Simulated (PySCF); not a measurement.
**Identify the compound**

Molecular formula: C2H9FOSi2. Simulated spectra:

¹H NMR (600 MHz, computed): δ 5.32 (m, 1H), 5.26 (m, 1H), 5.02 (m, 1H), 0.44 (m, 3H), 0.24 (m, 3H).

¹³C{¹H} NMR (computed): δ 1.0 (CH3), 0.6 (CH3).

No solvent model, single conformer, equivalent nuclei averaged, no relativistic terms. Shielding tensors at PBE0/pcSseg-1 (GIAO); coordinates at the GFN2-xTB level; PySCF.

δ = σ(ref) − σ, references computed at the same level: TMS for ¹H, ¹³C.

Choose the structure that fits.
A. C[SiH2]O[SiH2]CF
B. CO[C@@H](F)[SiH2][SiH3]
C. C[SiH2]O[Si@@H](C)F

Answers

C. 

1. Rings plus π bonds: 0.
2. 2 carbon signals for 2 carbons: no two carbons are equivalent.
3. Carbon types of the structure: 2 × CH3, leaving 3 H on heteroatoms.
4. δC 1.0, 0.6: methyl carbon bonded to Si; an electropositive neighbour leaves it electron-rich and shielded.
5. δH 5.32, 5.26: hydrogen on a silicon bonded to C, O.
6. δH 5.02: hydrogen on a silicon bonded to C, F, O.
7. δH 0.44, 0.24: hydrogen on a methyl carbon bonded to Si; an electropositive neighbour shields it, as in TMS itself.

The others: C[SiH2]O[SiH2]CF would give 4 signals for carbon-bound and other non-exchanging H, not 5; CO[C@@H](F)[SiH2][SiH3] has carbons computed at 118.3, 59.4, with a different DEPT pattern.

Splittings by ¹⁹F in the carbon and heteronuclear signals aren't shown, as no couplings were computed. Shifts are as computed. Against solution values, carbons near 30 ppm lie about +3 ppm off and those near 130 ppm about +5 ppm. Of 1211 compounds with measured shifts, 218 miss one by over three times the rms of a fit or turn the order of signals round; such compounds aren't used in these exercises. Multiplicities follow the n + 1 count of equivalent neighbours, as no J values were calculated; m marks all less simple cases, F and P coupling included.

Timing: 3 timed runs behind this (PBE0/pcSseg-1 NMR shielding; inputs of 15 atoms) took 28 to 34 s of wall time each, on one thread of Arm Neoverse N1 or Arm Neoverse V2 (where recorded). Some hosts were shared with other jobs, which can slow a run.
